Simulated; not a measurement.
Results at the PBE0-D4/def2-TZVP geometry: size of the dipole moment (B3LYP/def2-TZVPP) 3.11 D; LUMO energy (B3LYP/def2-TZVPP) -0.75 eV; LUMO energy (PBE0/def2-TZVPP) -0.49 eV.

Each molecule was computed in one conformer, which needn't be the lowest.

Q: Which molecule gave them?
A. `C[N](C)[Ge]([CH3])([SiH3])[GeH3]`
B. `C=C[CH2][Ge]([F])([F])[CH2]C=C`
C. `[CH3][GeH]([CH3])[SiH3]`
D. `N#[C][Ge]([F])([F])[F]`

A: B. The others give `[CH3][GeH]([CH3])[SiH3]`: 0.92, 0.26, 0.49; `C[N](C)[Ge]([CH3])([SiH3])[GeH3]`: 0.85, -0.22, -0.05; `N#[C][Ge]([F])([F])[F]`: 0.81, -1.95, -1.70.

B3LYP here is the variant with VWN-RPA as its local correlation; programs differ in this.

Wall-clock time of a run on species here: PBE0-D4/def2-TZVP vibrational analysis, 44 s. It ran on 4 threads of Arm Neoverse V2. Shared host; development build.
